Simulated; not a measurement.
Question: The radon ion Rn3+, [Hg] 6p3. All-electron calculation, non-relativistic Kohn-Sham, exchange-only B88, spin-polarised, spherical densities, point nucleus. Program: a radial shooting solver on a logarithmic mesh with Libxc functionals. Every spin shell is full or empty, so the densities are truly spherical. Functionals are evaluated on that one density, not self-consistently. Rank these exchange functionals by their error against the exact value of the orbitals, and give that value: LDA, B88, PBE, revPBE, RPBE, OPTX, B86b, EV93, APBE, SCAN, MS2, TASK, MVS.

Answer: Exact: -386.505 hartree. From best to worst, with 100 (|E| - |E exact|)/|E exact| (equal figures are ties): SCAN +0.02, B88 +0.03, B86b -0.04, MVS +0.04, APBE +0.20, RPBE -0.26, revPBE -0.29, PBE -0.37, EV93 -0.56, MS2 -0.70, TASK -1.79, OPTX +1.94, LDA -3.72.

Time and hardware: the calculation behind this needed 0.43 s on one thread (processor not recorded).
